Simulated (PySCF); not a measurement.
A species of formula C6H11ClOSi2 has this rotational fingerprint, computed with PBE0/pcSseg-1 in PySCF (dipole) on a GFN2-xTB geometry, gas phase:

- Rotational constants: A = 971.6, B = 751.5, C = 491.4 MHz
- Dipole components: |μa| = 1.10 D, |μb| = 0.80 D, |μc| = 0.22 D
- Inertial defect: -164.28 u·Å²
- κ: 0.08

Problem. Which structure is it? (One computed conformer of each.)
A. `[CH:1]#[C:2][Si@@:3]1([Cl:4])[CH2:5][CH2:6][CH2:7][Si@@H:8]([OH:9])[CH2:10]1` with C7–Si8–O9–H -59°, C2–Si3–C5–C6 176°, Si3–C5–C6–C7 -67°, C5–C6–C7–Si8 67°, C6–C7–Si8–O9 -169°
B. `[CH:1]#[C:2][Si@@:3]1([Cl:4])[CH2:5][CH2:6][CH2:7][Si@H:8]([OH:9])[CH2:10]1` with C7–Si8–O9–H 60°, C2–Si3–C5–C6 65°, Si3–C5–C6–C7 67°, C5–C6–C7–Si8 -67°, C6–C7–Si8–O9 170°
C. `[CH3:1][SiH2:2][C:3]#[C:4][Si@@H:5]1[O:6][CH2:7][CH2:8][C@@H:9]1[Cl:10]` with C4–Si5–O6–C7 -109°, Si5–O6–C7–C8 -27°, O6–C7–C8–C9 40°, C7–C8–C9–Cl10 83°
D. `[CH3:1][C:2]#[C:3][SiH2:4]/[CH:5]=[CH:6]/[Si@@H:7]([Cl:8])[O:9][CH3:10]` with C3–Si4–C5–C6 -108°, C5–C6–Si7–Cl8 78°, C6–Si7–O9–C10 -170°
E. `[CH3:1][Si@H:2]([SiH2:3][CH2:4][Cl:5])[c:6]1[cH:7][cH:8][cH:9][o:10]1` with C1–Si2–Si3–C4 167°, Si2–Si3–C4–Cl5 57°, C1–Si2–C6–C7 -111°
F. `[CH:1]#[C:2][C@@H:3]1[CH2:4][CH2:5][Si@:6]([Cl:7])([O:8][SiH3:9])[CH2:10]1` with C5–Si6–O8–Si9 -141°, C2–C3–C4–C5 -68°, C3–C4–C5–Si6 -38°, C4–C5–Si6–Cl7 -105°, C5–Si6–C10–C3 13°

Solution. F. It is C#C[C@@H]1CC[Si@](Cl)(O[SiH3])C1, an asymmetric top, point group C1. The candidates at the same level (rigid rotor, commonest isotopes):

```json
{"SMILES": "C[Si@H]([SiH2]CCl)c1ccco1", "A (MHz)": "960.3", "B (MHz)": "692.2", "C (MHz)": "470.1", "μa (D)": "0.16", "μb (D)": "1.22", "μc (D)": "0.25", "Δ (u·Å²)": "-181.29", "point group": "C1", "rotor": "asymmetric top"}
{"SMILES": "C#C[Si@@]1(Cl)CCC[Si@H](O)C1", "A (MHz)": "1159", "B (MHz)": "546.7", "C (MHz)": "526.0", "μa (D)": "2.67", "μb (D)": "1.88", "μc (D)": "0.35", "Δ (u·Å²)": "-399.69", "point group": "C1", "rotor": "near-prolate asymmetric top"}
{"SMILES": "C[SiH2]C#C[Si@@H]1OCC[C@@H]1Cl", "A (MHz)": "1536", "B (MHz)": "387.8", "C (MHz)": "341.1", "μa (D)": "0.53", "μb (D)": "0.54", "μc (D)": "0.43", "Δ (u·Å²)": "-150.54", "point group": "C1", "rotor": "near-prolate asymmetric top"}
{"SMILES": "C#C[Si@@]1(Cl)CCC[Si@@H](O)C1", "A (MHz)": "1208", "B (MHz)": "547.8", "C (MHz)": "522.3", "μa (D)": "1.66", "μb (D)": "0.04", "μc (D)": "1.84", "Δ (u·Å²)": "-373.49", "point group": "C1", "rotor": "near-prolate asymmetric top"}
{"SMILES": "C#C[C@@H]1CC[Si@](Cl)(O[SiH3])C1", "A (MHz)": "971.6", "B (MHz)": "751.5", "C (MHz)": "491.4", "μa (D)": "1.10", "μb (D)": "0.80", "μc (D)": "0.22", "Δ (u·Å²)": "-164.28", "point group": "C1", "rotor": "asymmetric top"}
{"SMILES": "CC#C[SiH2]/C=C/[Si@@H](Cl)OC", "A (MHz)": "1544", "B (MHz)": "266.1", "C (MHz)": "242.9", "μa (D)": "0.96", "μb (D)": "2.11", "μc (D)": "0.63", "Δ (u·Å²)": "-145.81", "point group": "C1", "rotor": "near-prolate asymmetric top"}
```

`C[SiH2]C#C[Si@@H]1OCC[C@@H]1Cl` has A 58 % too high; `CC#C[SiH2]/C=C/[Si@@H](Cl)OC` has B 65 % too low; `C[Si@H]([SiH2]CCl)c1ccco1` has B 8 % too low; `C#C[Si@@]1(Cl)CCC[Si@@H](O)C1` has B 27 % too low; `C#C[Si@@]1(Cl)CCC[Si@H](O)C1` has B 27 % too low. No structure here is proved a minimum.

Cost: 6 timed runs behind this (PBE0/pcSseg-1 NMR shielding; inputs of 21 atoms) took 61 s to 2 min of wall time each (median 89 s), on one thread of various Arm Neoverse and Intel Xeon processors. The hosts were shared with other jobs, which can slow a run.
